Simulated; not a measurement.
Consider the substitution at a C–In bond: `N#[C][InH2]` + `OCF` → `N#COCF` + `[InH3]`.

Computed with an electronic-structure code on PBE0-D4/def2-TZVP structures; ΔE is electronic, products minus reactants. CCSD(T)/CBS is the MP2 limit (def2-TZVPP, def2-QZVPP) plus CCSD(T) − MP2 in def2-TZVPP, frozen cores. This one scheme is used for every species. Functionals use def2-TZVPP. def2 core potentials past Kr. For In outer-core shells are correlated without core-valence functions, which leaves a few kJ/mol of doubt a bond. One conformer a species, not always the lowest.

```csv
species,r2SCAN-D4 energy (Eh)
`N#[C][InH2]`,-284.20423
`OCF`,-214.96316
`N#COCF`,-307.15823
`[InH3]`,-191.95834
```

Q: Work out ΔE.

A: ΔE = (-307.15823) + (-191.95834) − (-284.20423) − (-214.96316) = 0.05082 Eh = +133.4 kJ/mol. CCSD(T)/CBS gives +157.8 kJ/mol.

Largest T1 diagnostic among the species: 0.015.

In def2-TZVPP, CCSD(T) changes the Hartree–Fock value by +3.3 kJ/mol (the triples alone add −1.1 kJ/mol) and MP2 changes it by +9.0 kJ/mol. From PBE to PBE0 (25 % exact exchange), in def2-TZVPP and without D4, ΔE moves by +6.4 kJ/mol.

Wall-clock times of runs on species here (4 to 7 atoms): PBE0-D4/def2-TZVPP single point (4 runs), 0.9 to 1.8 s each; PBE0-D4/def2-TZVP vibrational analysis (3 runs), 24 to 37 s each. They ran on 2 threads of AMD EPYC 7R13 (where recorded). Some hosts were shared, so the times are rough. The program was a development build.
